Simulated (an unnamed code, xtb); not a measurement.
GFN2-xTB against PBE0-D3(BJ) for C5H4S (SMILES C=C1C=C1C=S), multiplicity 1. Each level is taken at its own relaxed geometries (xtb for GFN2-xTB; the unnamed code for the rest; where no basis is named, def2-TZVP; DFT functionals carry a dispersion term only where D3 is named).

The structure compared is the lowest at PBE0-D3(BJ) among those that both levels reach and that pass the checks made (modes over 15 cm⁻¹, clear bonding, no singlet with degenerate open orbitals and, where defined, T1 under 0.022 for singlets or 0.03 for open shells and <S²> within 0.1 of the pure value). Its geometry at PBE0-D3(BJ):

```xyz
10

C     -1.7823    -0.7754    -0.3768
C     -0.7557     0.0488    -0.2096
C     -0.1766     1.3448    -0.2249
C      0.6133     0.3331     0.1210
C      1.8974    -0.1145     0.5252
S      2.2511    -1.6682     0.8250
H     -1.6672    -1.8371    -0.2065
H     -2.7492    -0.4001    -0.6856
H     -0.2865     2.4053    -0.3942
H      2.6558     0.6633     0.6266
```
Charge 0, spin multiplicity 1.

```json
[
 {"quantity": "anti rotamer (Cs, S turned away from the ring carbon bearing CH2) above the syn rotamer shown (Cs) (kcal/mol)", "GFN2-xTB": "-0.4", "PBE0-D3(BJ)": "1.3", "GFN2-xTB − PBE0-D3(BJ)": "-1.7"},
 {"quantity": "shortest C–C bond (Å)", "GFN2-xTB": "1.317", "PBE0-D3(BJ)": "1.327", "GFN2-xTB − PBE0-D3(BJ)": "-0.011"},
 {"quantity": "longest C–C bond (Å)", "GFN2-xTB": "1.459", "PBE0-D3(BJ)": "1.437", "GFN2-xTB − PBE0-D3(BJ)": "+0.023"},
 {"quantity": "mean C–H bond (Å)", "GFN2-xTB": "1.076", "PBE0-D3(BJ)": "1.084", "GFN2-xTB − PBE0-D3(BJ)": "-0.007"},
 {"quantity": "mean S–C bond (Å)", "GFN2-xTB": "1.642", "PBE0-D3(BJ)": "1.621", "GFN2-xTB − PBE0-D3(BJ)": "+0.021"},
 {"quantity": "highest mode (cm⁻¹)", "GFN2-xTB": "3203", "PBE0-D3(BJ)": "3270", "GFN2-xTB − PBE0-D3(BJ)": "-67"},
 {"quantity": "harmonic zero-point energy (kcal/mol)", "GFN2-xTB": "41.55", "PBE0-D3(BJ)": "43.31", "GFN2-xTB − PBE0-D3(BJ)": "-1.76"}
]
```

Rows whose sign GFN2-xTB reverses: the energy of the anti rotamer above the syn rotamer.

Energy differences are electronic, without zero-point terms. The ab initio and DFT runs are restricted. Only some starts were tried; other isomers or loose complexes may lie lower. Modes are matched by rank, not by symmetry. 

PBE0-D3(BJ) is itself an approximate functional, so these are differences between two approximations. Differences are taken before rounding.
Bonds are judged by distance (1.2 times the sum of covalent radii, 1.32 for bridging hydrogen, 1.5 where pieces are held stiffly; atoms across a flat four-ring of two O, N, S or halogen bridges, and doubly bridged s-block atoms, are not joined).
